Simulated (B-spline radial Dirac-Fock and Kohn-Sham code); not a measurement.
# Relativistic shifts of the levels of Rn⁴⁺

System: the Rn⁴⁺ ion, [Xe] 4f14 5d10 6s2 6p2.

Both columns are ΔSCF binding energies of the configuration average from a B-spline atomic structure program: non-relativistic Hartree-Fock with a point nucleus, and Dirac-Fock with a finite nucleus and the Coulomb interaction alone, averaged over the two j levels with weights 2j+1.

```tsv
shell	Hartree-Fock (eV)	Dirac-Fock (eV)	shift (eV)	shift (%)
1s	87861.9	99027.0	+11165.08	+12.71
2s	15146.3	18185.6	+3039.34	+20.07
2p	14591.7	15627.0	+1035.26	+7.09
3s	3781.7	4552.2	+770.53	+20.38
3p	3515.2	3807.6	+292.37	+8.32
3d	3023.0	2995.6	-27.44	-0.91
4s	954.5	1155.1	+200.55	+21.01
4p	834.0	904.9	+70.93	+8.50
4d	611.9	600.7	-11.16	-1.82
4f	306.0	278.5	-27.54	-9.00
5s	227.1	268.8	+41.67	+18.35
5p	181.5	192.4	+11.00	+6.06
5d	103.0	97.83	-5.18	-5.02
6s	58.88	66.37	+7.49	+12.72
6p	48.14	49.54	+1.40	+2.90
```

Relativity binds 1s, 2s, 2p, 3s, 3p, 4s, 4p, 5s, 5p, 6s, 6p more strongly, among those listed most of all 4s in relative terms, and 3d, 4d, 4f, 5d more weakly, because the contracted s and p shells screen the nucleus better.

Values without a named source are computed, but for edge energies of neutral atoms, which are taken from tables.
